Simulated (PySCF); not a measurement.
C4H10BF2GaO.
Atom-mapped SMILES: `[F:1][B:2]([F:3])[C@@H:4]1[CH2:5][CH2:6][O+:7]([GaH3-:8])[CH2:9]1` (hydrogens: H10 on C4; H11, H12 on C5; H13, H14 on C6; H15, H16, H17 on Ga8; H18, H19 on C9)

Geometry (PBE0-D3(BJ)/def2-SVP, Å), atoms numbered from 1 in this order:
```xyz
19
C4H10BF2GaO angstrom
F     -1.268    0.839    2.338
B     -0.865    1.198    1.098
F     -0.971    2.519    0.810
C     -1.196    0.183   -0.099
C     -0.888   -1.290    0.236
C      0.457   -1.556   -0.454
O      0.904   -0.275   -0.950
Ga     1.995    0.823    0.408
C     -0.303    0.441   -1.299
H     -2.258    0.332   -0.355
H     -0.830   -1.444    1.323
H     -1.657   -1.975   -0.152
H      1.246   -1.943    0.203
H      0.360   -2.226   -1.323
H      0.650    1.053    1.321
H      2.393    2.088   -0.416
H      2.920   -0.269    1.040
H     -0.682    0.017   -2.244
H     -0.033    1.494   -1.459
```

Computed with PySCF at PBE0/pcSseg-1, non-relativistic, on one gas-phase PBE0-D3(BJ)/def2-SVP geometry that isn't relaxed in the solvent. The solvent is an IEF-PCM continuum (cavity from Bondi-type radii × 1.2). Only the electrostatic response of the medium enters. Spin–orbit coupling is left out although an atom past zinc is present.

Gas phase at PBE0/pcSseg-1: HOMO -8.07 eV, LUMO -0.44 eV, dipole 4.61 D.

**Question.** What does the continuum do to the energy, the frontier levels and the dipole at PBE0/pcSseg-1 in chloroform?

**Answer.** 
```
   solvent      ε  E(solvent) − E(gas) (kcal/mol)  polarisation term (kcal/mol)  distortion of the solute (kcal/mol)  HOMO (eV)  LUMO (eV)  dipole (D)
chloroform  4.711                           -5.24                         -5.78                                 0.54      -7.95      -0.26        5.38
```

Polarisation term: ½ Σ q·V over the induced surface charges. Distortion: the rise of the solute's own energy as its density leaves the gas-phase optimum.

**Question.** Which radius a makes the point-dipole formula ΔE = −[(ε − 1)/(2ε + 1)]·μ²/a³ give the value in chloroform, with the gas-phase dipole?

**Answer.** μ = 1.812 au and |ΔE| = 0.00835 Eh give a = 2.75 Å; the farthest nucleus lies 3.20 Å from the centroid of the nuclei, so such a sphere wouldn't even hold the nuclei. The formula assumes a rigid point dipole at the centre of a sphere.

**Question.** Give the dipole vector in the frame of the coordinates (D, pointing from negative to positive charge), gas and chloroform.

**Answer.** Gas (0.06, -3.45, -3.05), solvent (0.10, -4.03, -3.56). Its length changes by +17 % and its direction by less than 1°.

**Question.** Which Hirshfeld charges (PBE0/pcSseg-1) respond most in chloroform (means over atoms taken as equivalent)?

**Answer.** 
| atoms | environment | gas (e) | solvent (e) | change |
| --- | --- | --- | --- | --- |
| F1/F3 | boron-bound fluorine | -0.171 | -0.182 | -0.011 |
| Ga8 | gallium bonded to O and 3 H | +0.366 | +0.376 | +0.010 |
| H18 | methylene hydrogen | +0.049 | +0.057 | +0.008 |
| H14 | methylene hydrogen | +0.051 | +0.058 | +0.007 |
| B2 | three-coordinate boron | +0.197 | +0.191 | -0.006 |
| H12 | methylene hydrogen | +0.045 | +0.050 | +0.005 |

**Question.** How do the nuclear quadrupole coupling constants eQVzz/h respond in chloroform?

**Answer.** 
| nucleus | Q (barn) | gas (MHz) | solvent (MHz) | η gas | η solvent |
| --- | --- | --- | --- | --- | --- |
| 11B at B2 | 0.04059 | 2.46 | 2.45 | 0.81 | 0.90 |
| 17O at O7 | -0.0256 | 10.86 | 10.73 | 0.72 | 0.71 |
| 69Ga at Ga8 | 0.171 | 100.62 | 97.29 | 0.85 | 0.90 |

Two timed runs behind this (PBE0/pcSseg-1 NMR shielding; inputs of 19 atoms) needed 53 s of wall time each, on one thread of Arm Neoverse V2. The hosts were shared, so the times are rough.
